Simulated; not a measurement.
Reactions of CH4BFOS, SMILES `OBC(F)S`.

Computed with an electronic-structure code on PBE0-D4/def2-TZVP structures; ΔE is electronic, products minus reactants. CCSD(T)/CBS adds triple-zeta CCSD(T) − MP2 to the extrapolated MP2 energy (def2 sets, frozen cores). This one scheme is used for every species. Functionals use def2-TZVPP. Each species was taken in one conformer, which may not be the lowest. Close contacts that the SMILES don't draw, and that count in the energies: S···B 2.17 Å in `CBC(F)S`.

| reaction | PBE-D4 (kJ/mol) | CCSD(T)/CBS(def2) (kJ/mol) |
| --- | --- | --- |
| `OBC(F)S` + CH₄ → `CBC(F)S` + H₂O | 127 | 136 |
| `OBC(F)S` → `FBOCS` | -128 | -139 |
| `OBC(F)S` + `O[SiH2][SiH3]` → `OBO[SiH2][SiH3]` + `FCS` | -123 | -131 |
| `OBC(F)S` + H₂ → `OBCF` + H₂S | -39 | -49 |
| `OBC(F)S` + `BC` → `CBC(F)S` + `BO` | -19 | -6 |
| `OBC(F)S` + `OCS` → `OBSCO` + `FCS` | -79 | -74 |
| `OBC(F)S` → `[CH]F` + `OBS` | 313 | 294 |

Largest T1 diagnostic: 0.018, for `[CH]F`.

Wall-clock times of runs on species here: PBE0-D4/def2-TZVP vibrational analysis (15 runs), 0.15 s to 5.4 min each. They ran on 2 to 4 threads of various AMD EPYC, Arm Neoverse and Intel Xeon processors (where recorded). Some shared hosts; development build.
